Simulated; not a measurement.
Consider the formal exchange of groups at a B–Al bond: `[AlH2][BH]Cl` + `CS[SiH3]` → `CS[SiH2]BCl` + `[AlH3]`.

Computed with an electronic-structure code on PBE0-D4/def2-TZVP structures; ΔE is electronic, products minus reactants. CCSD(T)/CBS adds triple-zeta CCSD(T) − MP2 to the extrapolated MP2 energy (def2 sets, frozen cores). This one scheme is used for every species. Each species was taken in one conformer, which may not be the lowest.

`[AlH2][BH]Cl`:

Z-matrix (Å, degrees):
```
Al
B 1 2.129
H 1 1.591 2 120.5
H 1 1.591 2 120.6 3 -178.0
Cl 2 1.756 1 117.3 3 88.7
H 2 1.197 1 129.0 3 -91.3
```

`CS[SiH3]`:

```xyz
9

C     0.111    0.635    1.381
S     1.211    0.522   -0.060
Si   -0.046   -0.596   -1.358
H    -0.809    1.164    1.132
H     0.647    1.200    2.143
H    -0.123   -0.354    1.775
H     0.715   -0.783   -2.617
H    -1.316    0.130   -1.629
H    -0.390   -1.916   -0.765
```

`CS[SiH2]BCl`:

```xyz
11

C    -1.551   -1.117   -0.243
S    -0.255   -0.852   -1.488
Si    0.651    0.897   -0.685
B     1.566    0.655    1.099
Cl    1.633   -0.889    1.893
H    -2.124   -1.984   -0.569
H    -1.121   -1.328    0.735
H    -2.218   -0.257   -0.184
H    -0.354    1.993   -0.542
H     1.671    1.323   -1.684
H     2.102    1.560    1.668
```

`[AlH3]`:

```xyz
4

Al    0.000    0.000    0.000
H     0.904    0.171   -1.292
H     0.111    1.044    1.188
H    -1.014   -1.215    0.104
```

```
       species  CCSD(T)/CBS(def2) energy (Eh)
`[AlH2][BH]Cl`                     -728.37691
    `CS[SiH3]`                     -728.52947
 `CS[SiH2]BCl`                    -1213.12975
      `[AlH3]`                     -243.78045
```

Q: Work out ΔE.

A: ΔE = (-1213.12975) + (-243.78045) − (-728.37691) − (-728.52947) = -0.00382 Eh = -0.10 eV.

Largest T1 diagnostic among the species: 0.013.

The D4 term adds −0.09 eV with B3LYP and −0.05 eV with PBE0; it sums over pairs of atoms, weighted by their polarisabilities, and B3LYP, whose exchange is more repulsive, gets the larger term. In def2-TZVPP, CCSD(T) changes the Hartree–Fock value by −0.08 eV (the triples alone add −0.02 eV) and MP2 changes it by −0.11 eV.

B3LYP here is the variant with VWN-RPA as its local correlation; programs differ in this.

Wall-clock times of runs on species here (4 to 11 atoms): PBE0-D4/def2-TZVPP single point (4 runs), 0.35 to 4.1 s each; PBE0-D4/def2-TZVP relaxation (4 runs), 1.1 s to 2.2 min each; CCSD(T)/def2-TZVPP single point (4 runs), 0.85 s to 3 min each; PBE0-D4/def2-TZVP vibrational analysis (3 runs), 6 to 46 s each. They ran on 2 to 4 threads of Arm Neoverse V1 or Arm Neoverse V2 (where recorded). Some hosts were shared, and the program was a development build.
